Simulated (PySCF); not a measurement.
Q: Write Cartesian coordinates for `[AlH]([O]CC)[I]` as optimised with PBE0-D3(BJ)/def2-SVP.

A: 
```
atom  x, y, z in Å
C1    -1.6271    0.1283   -0.5617
C2    -0.4876   -0.5616    0.1565
O3     0.5065    0.3567    0.5137
Al4    2.1439    0.6312    0.2058
I5     3.3400   -0.9649   -1.2581
H6    -1.2731    0.5947   -1.4943
H7    -2.0605    0.9173    0.0709
H8    -2.4207   -0.5907   -0.8162
H9    -0.0710   -1.3656   -0.4806
H10   -0.8631   -1.0479    1.0751
H11    2.8509    1.8754    0.8490
```

Any rigid rotation of these coordinates is as good. Atoms count from 1 in this order. O3 (oxygen bonded to Al and C) is bent (angle 138.5°). Al4 (aluminium bonded to I, O and H) is planar (angles 122.4°, 119.4° and 118.2°, sum 360.0°, 0.00 Å off the plane of its three neighbours).

Bonds between heavy atoms (Å): C1–C2 1.513, C2–O3 1.400, O3–Al4 1.689, Al4–I5 2.474.

Method used: PBE0-D3(BJ)/def2-SVP geometry optimisation, gas phase, def2 core potentials past Kr in PySCF 2.14.0.

Point group: C1 (no symmetry element, even within 0.4 Å). Stationary, but not proved a minimum. The numbers are those of one conformer (C1–C2–O3–Al4 -119°, C2–O3–Al4–I5 -1°).

Time: 2.1 min wall; peak memory 0.50 GiB. Hardware: one thread, Arm Neoverse V1 (aarch64), on a shared host. These figures are those of the optimisation.
